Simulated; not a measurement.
## Which method gave which barrier?

Saddle point of C₃H₆OSi, closed shell (C₃H₆OSi (C=CC(=O)[SiH3]) → C₃H₆OSi (C=CC(O)=[SiH2]); bonds formed: H1–O6; bonds broken: H1–Si2), PBE0-D4/def2-TZVP structure:

H1  (0.919, -0.613, 2.163)
Si2  (1.703, 0.441, 0.823)
C3  (-0.070, -0.368, 0.674)
C4  (-1.162, -0.446, -0.267)
C5  (-1.064, 0.184, -1.438)
O6  (-0.183, -0.973, 1.780)
H7  (1.490, 1.903, 0.527)
H8  (2.438, -0.008, -0.414)
H9  (-2.042, -1.021, 0.008)
H10  (-1.859, 0.152, -2.174)
H11  (-0.170, 0.749, -1.681)
(Å)

Basis: def2-TZVPP, with def2-QZVPP for the basis limit; cores frozen in the correlated methods. Extrapolation: Hartree–Fock as exp(−7.88 √X), correlation as X^−2.97. Four methods, as single points on the PBE0-D4 structures, gave these electronic barriers from the start structure: 1.815, 2.244, 2.455, 2.987 eV.

**Question.** The methods were, in alphabetical order, HF, MP2, r2SCAN-D4, SPW92. Which gave which? (Judge from chemistry; the calculation decides.)

**Answer.** The calculation gives: SPW92 1.815; r2SCAN-D4 2.244; MP2 2.455; HF 2.987 eV. For comparison, CCSD(T) at an estimated basis limit (MP2 extrapolated from triple and quadruple zeta, plus CCSD(T) − MP2 in triple zeta) gives 2.425 eV.

No T1 diagnostic of these runs exceeds 0.020. The restricted Hartree–Fock reference is unstable towards an unrestricted one at one or more of these structures. A large double-excitation amplitude points to some diradical character; no triplet was computed.

For scale, one of the runs: CCSD(T)/def2-TZVPP, 250 basis functions, launched by `dft run in.yaml --threads 4 --pin off --events-out ev --progress --plain --max-ram 9574MiB`. Time: 110 s of wall clock on 4 CPU threads of an Intel Xeon Platinum 8488C; the host was shared. Peak host memory: 5.4 GiB.
